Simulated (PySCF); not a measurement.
## Magnetisability: SMILES C#Cc1n[nH]nc1[SiH3], C4H5N3Si

Molfile (atoms numbered from 1):
```
C4H5N3Si
     RDKit          3D

 13 13  0  0  0  0  0  0  0  0999 V2000
   -1.6592   -2.3830    0.3353 C   0  0  0  0  0  0  0  0  0  0  0  0
   -0.6937   -1.6845    0.1908 C   0  0  0  0  0  0  0  0  0  0  0  0
    0.4154   -0.8412    0.0210 C   0  0  0  0  0  0  0  0  0  0  0  0
    1.6708   -1.2679   -0.0660 N   0  0  0  0  0  0  0  0  0  0  0  0
    2.3738   -0.1691   -0.2151 N   0  0  0  0  0  0  0  0  0  0  0  0
    1.6800    0.9476   -0.2320 N   0  0  0  0  0  0  0  0  0  0  0  0
    0.4161    0.5784   -0.0847 C   0  0  0  0  0  0  0  0  0  0  0  0
   -1.0098    1.7903   -0.0390 Si  0  0  0  0  0  4  0  0  0  0  0  0
   -2.4957   -3.0025    0.4618 H   0  0  0  0  0  0  0  0  0  0  0  0
    3.3781   -0.1857   -0.3098 H   0  0  0  0  0  0  0  0  0  0  0  0
   -1.6948    1.6289    1.2463 H   0  0  0  0  0  0  0  0  0  0  0  0
   -1.9205    1.4535   -1.1365 H   0  0  0  0  0  0  0  0  0  0  0  0
   -0.4648    3.1356   -0.1898 H   0  0  0  0  0  0  0  0  0  0  0  0
  1  2  3  0
  2  3  1  0
  3  4  2  0
  4  5  1  0
  5  6  1  0
  6  7  2  0
  7  8  1  0
  7  3  1  0
  1  9  1  0
  5 10  1  0
  8 11  1  0
  8 12  1  0
  8 13  1  0
M  END
```

The calculation used GIAO B3LYP/pcSseg-1 magnetisability, rotational g tensor and spin-rotation constants, non-relativistic, gas phase in PySCF 2.14.0. Geometry: GFN2-xTB.

Task: What are the magnetisability and the molar susceptibility?

Result: Isotropic -1173 × 10⁻³⁰ J/T², or -70.6 × 10⁻⁶ cm³/mol; principal values -1646, -971, -902 × 10⁻³⁰ J/T², anisotropy 712 × 10⁻³⁰ J/T² (root of half the summed squared differences of the principal values). The susceptibility is in cgs units.

Task: Split it along the inertial axes a, b, c into diamagnetic and paramagnetic parts about the centre of mass, with the quadrupole moment.

Result: 
| axis | χ (10⁻⁶ cm³/mol) | diamagnetic (10⁻⁶ cm³/mol) | paramagnetic (10⁻⁶ cm³/mol) | summed x² of all electrons (Å²) | quadrupole Θ (D Å) |
| --- | --- | --- | --- | --- | --- |
| a | -58.5 | -681.8 | 623.3 | 156.3 | -7.71 |
| b | -54.3 | -724.9 | 670.5 | 146.1 | +13.97 |
| c | -99.1 | -1283.1 | 1184.0 | 14.6 | -6.26 |

Anisotropies 2χaa − χbb − χcc = +36.5 and 2χbb − χaa − χcc = +48.9 × 10⁻⁶ cm³/mol. Θ is traceless in Buckingham's convention.

Task: And the rotational g tensor?

Result: 
| axis | rotational constant (GHz) | g | nuclear part | electronic part |
| --- | --- | --- | --- | --- |
| a | 2.0121 | -0.0271 | 0.5620 | -0.5892 |
| b | 1.8873 | -0.0404 | 0.5541 | -0.5945 |
| c | 0.9849 | +0.0051 | 0.5530 | -0.5478 |

Asymmetric top; isotopes 12C, 1H, 14N, 28Si; no vibrational averaging.

The PySCF run behind this (13 atoms in its input) took 20 s of wall time on one thread of Intel Xeon 6975P-C, with a peak memory of 0.75 GiB. The host was shared with other jobs.
